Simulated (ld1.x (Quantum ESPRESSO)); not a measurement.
## Building the PAW potential for lutetium (Lu) (LDA (PZ), scalar-relativistic).

Input for ld1.x (Quantum ESPRESSO) 7.5:

```
&input
   title='Lu', zed=71., rel=1, dft='PZ', iswitch=3,
   config='[Xe] 4f14 5d1 6s2 6p0',
   nld=4, rlderiv=2.40, eminld=-6.0, emaxld=5.0, deld=0.02
 /
 &inputp
   pseudotype=3, lpaw=.true., tm=.true., lloc=-1, rcloc=0.75,
   nlcc=.true., new_core_ps=.true.,
   which_augfun='PSQ', rmatch_augfun_nc=.true.,
   file_pseudopw='Lu.UPF', file_wfcaegen='ae.wfc', file_wfcncgen='nc.wfc', file_beta='beta', file_chi='chi', file_wfcusgen='us.wfc'
 /
8
5S  1  0   2.00   0.00  1.95  2.10  0.0
6S  2  0   2.00   0.00  1.95  2.10  0.0
5P  2  1   6.00   0.00  1.85  2.20  0.0
6P  3  1   0.00   0.00  1.85  2.20  0.0
5D  3  2   1.00   0.00  0.50  0.55  0.0
5D  3  2   0.00   0.85  0.50  0.55  0.0
4F  4  3  14.00   0.00  0.45  0.60  0.0
4F  4  3   0.00  -0.20  0.45  0.60  0.0
 &test
   configts(1)='4f14 5s2 5p6 5d1 6s2 6p0'
 /
```

Command:

```bash
ld1.x < Lu.in > Lu.out
```

Resulting log (shortened: banner, matrices, multipoles, cross overlaps and the repeated all-electron block are left out):

```
[... start of the log left out ...]
     s(5S/5S) =  1.000000  <r> =   1.1707  <r2> =    1.5449  r(max) =   1.0380
     s(5P/5P) =  1.000000  <r> =   1.3959  <r2> =    2.2236  r(max) =   1.1910
     s(4D/4D) =  1.000000  <r> =   0.5478  <r2> =    0.3485  r(max) =   0.4782
     s(4F/4F) =  1.000000  <r> =   0.7246  <r2> =    0.7014  r(max) =   0.4664
     s(5D/5D) =  1.000000  <r> =   2.8781  <r2> =   10.5858  r(max) =   1.8447
     s(6S/6S) =  1.000000  <r> =   3.6091  <r2> =   14.8717  r(max) =   3.0036
     s(6P/6P) =  1.000000  <r> =   5.2943  <r2> =   32.5320  r(max) =   4.3160

     ------------------------ End of All-electron run ------------------------

     --------------------- Generating PAW atomic setup --------------------

      Generating local potential from pseudized AE potential:
      Matching radius rcloc =   0.7500

      Local pseudo, rcloc= 0.750 Estimated cut-off energy=    44.02 Ry

      Computing core charge for nlcc:

       r > 0.57 : true rho core
      Core charge pseudized with two Bessel functions
      Integrated core pseudo-charge :  25.75
      Wfc-us  5S rcutus= 2.090  Estimated cut-off energy=    12.93 Ry
      Wfc-us  6S rcutus= 2.090  Estimated cut-off energy=    26.35 Ry
      Wfc-us  5P rcutus= 2.197  Estimated cut-off energy=    17.61 Ry
      Wfc-us  6P rcutus= 2.197  Estimated cut-off energy=    32.51 Ry
      Wfc-us  5D rcutus= 0.556  Estimated cut-off energy=   407.93 Ry
      Wfc-us  5D rcutus= 0.556  Estimated cut-off energy=   411.69 Ry
      l=   2 integral=    0.000006366 r(ikk)     0.798372597

 %%%%%%%%%%%%%%%%%%%%%%%%%%%%%%%%%%%%%%%%%%%%%%%%%%%%%%%%%%%%%%%%%%%%%%%%%%%%%%
     Error in routine compute_chi (1):
     chi too large beyond r_c
 %%%%%%%%%%%%%%%%%%%%%%%%%%%%%%%%%%%%%%%%%%%%%%%%%%%%%%%%%%%%%%%%%%%%%%%%%%%%%%

     stopping ...
```

The run stopped because the function χ = (ε − T − V_loc)φ does not vanish beyond the cutoff radius.

The run took about 0.59 s on one core of a shared server CPU.
